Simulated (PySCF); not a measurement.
Ac⁺: ionisation energy

Ac⁺ [Rn] 7s2 (1S) → Ac²⁺ [Rn] 7s1 (2S), as a difference of total energies. Calculation: PySCF 2.14, in ANO-RCC-VTZP (9s8p6d4f2g1h, 120 functions); scalar relativity by spin-free X2C-1e. The calculations carry no spin-orbit coupling.

```json
{"method": "UHF", "ionisation energy (eV)": "10.528"}
{"method": "BP86", "ionisation energy (eV)": "11.896"}
{"method": "BHandHLYP", "ionisation energy (eV)": "11.534"}
```

For comparison: 11.75 ± 0.03 eV (semi-empirical (NIST evaluation); NIST Atomic Spectra Database, ionization energies).
